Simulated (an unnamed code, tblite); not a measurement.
Forces on [(Me)3Hf]2S (C₆H₁₈Hf₂S) at its r2SCAN-D4/def2-SVP geometry. Total charge 0; singlet.

In the def2 sets Hf takes a core potential; there is no spin–orbit coupling. The xTB rows come from tblite.

GFN1-xTB (tblite), largest force 1.24 eV/Å:

```xyz
27
positions Å, forces eV/Å
Hf    0.940    1.569   -0.673   -1.225   -0.203   -0.001
C     1.480    3.708   -0.572    0.127    0.291   -0.011
C     1.867    0.763   -2.512    0.180   -0.011   -0.292
C     1.900    0.604    1.071    0.291   -0.062    0.304
S    -1.485    1.254   -0.569    0.604   -0.505    0.228
Hf   -1.622   -0.989    0.407    0.097    1.153   -0.429
C    -0.001   -2.268   -0.388    0.198   -0.348   -0.127
C    -3.520   -1.981   -0.132   -0.261   -0.178   -0.040
C    -1.511   -1.010    2.615   -0.092   -0.059    0.328
H     2.583    3.827   -0.549   -0.284    0.083    0.001
H     1.110    4.271   -1.450    0.121   -0.020    0.236
H     1.078    4.204    0.331    0.132   -0.007   -0.230
H     1.183    0.145   -3.122    0.255    0.119    0.067
H     2.208    1.600   -3.154   -0.027   -0.302    0.045
H     2.759    0.145   -2.288   -0.214    0.126   -0.182
H     2.186    1.381    1.808   -0.015   -0.312   -0.085
H     1.280   -0.135    1.614    0.243    0.126   -0.018
H     2.828    0.081    0.769   -0.216    0.099    0.208
H     0.806   -1.731   -0.923   -0.100   -0.241    0.092
H    -0.427   -2.997   -1.106    0.257    0.123    0.153
H     0.482   -2.848    0.421   -0.046    0.092   -0.303
H    -3.636   -2.105   -1.225   -0.077   -0.020    0.254
H    -3.569   -2.991    0.321   -0.090    0.230   -0.159
H    -4.400   -1.417    0.230    0.113   -0.197   -0.126
H    -2.515   -1.225    3.033    0.296    0.061    0.051
H    -1.175   -0.053    3.056   -0.080   -0.279    0.008
H    -0.831   -1.801    2.987   -0.189    0.242    0.026
```

GFN2-xTB (tblite), largest force 0.54 eV/Å:

```
Hf -0.241 -0.157 0.006
C 0.220 0.490 -0.005
C 0.239 -0.087 -0.402
C 0.268 -0.152 0.390
S -0.338 0.289 -0.131
Hf 0.141 0.249 -0.046
C 0.306 -0.345 -0.181
C -0.439 -0.308 -0.068
C -0.060 -0.058 0.469
H -0.250 0.053 0.000
H 0.075 -0.069 0.190
H 0.091 -0.065 -0.203
H 0.197 0.120 0.080
H -0.027 -0.268 0.055
H -0.209 0.138 -0.175
H 0.010 -0.262 -0.088
H 0.103 0.095 -0.080
H -0.194 0.115 0.201
H -0.104 -0.091 0.097
H 0.217 0.090 0.153
H -0.060 0.073 -0.292
H -0.016 0.019 0.231
H -0.060 0.205 -0.131
H 0.143 -0.126 -0.093
H 0.267 0.051 0.030
H -0.079 -0.232 -0.026
H -0.199 0.233 0.020
```

PBE0-D4/def2-TZVP (unnamed code), largest force 0.33 eV/Å:

```
Hf -0.128 -0.028 0.041
C 0.078 0.312 0.002
C 0.128 -0.096 -0.284
C 0.139 -0.142 0.256
S 0.193 -0.161 0.075
Hf 0.030 0.109 -0.076
C 0.241 -0.186 -0.117
C -0.276 -0.142 -0.077
C -0.011 0.003 0.324
H -0.325 -0.035 -0.009
H 0.105 -0.145 0.246
H 0.110 -0.136 -0.251
H 0.185 0.170 0.177
H -0.091 -0.237 0.180
H -0.249 0.168 -0.057
H -0.082 -0.213 -0.210
H 0.181 0.214 -0.150
H -0.259 0.142 0.080
H -0.232 -0.159 0.149
H 0.114 0.207 0.203
H -0.135 0.167 -0.222
H 0.031 0.038 0.304
H 0.013 0.297 -0.130
H 0.229 -0.159 -0.102
H 0.283 0.057 -0.114
H -0.090 -0.264 -0.130
H -0.184 0.220 -0.107
```

Wall times with 27 atoms in the input: PBE0-D4/def2-TZVP single point in the unnamed code, 24 s on 4 threads, on Arm Neoverse V2. Time covers all that its run computed. The hosts were shared with other jobs. The unnamed code was a development build.
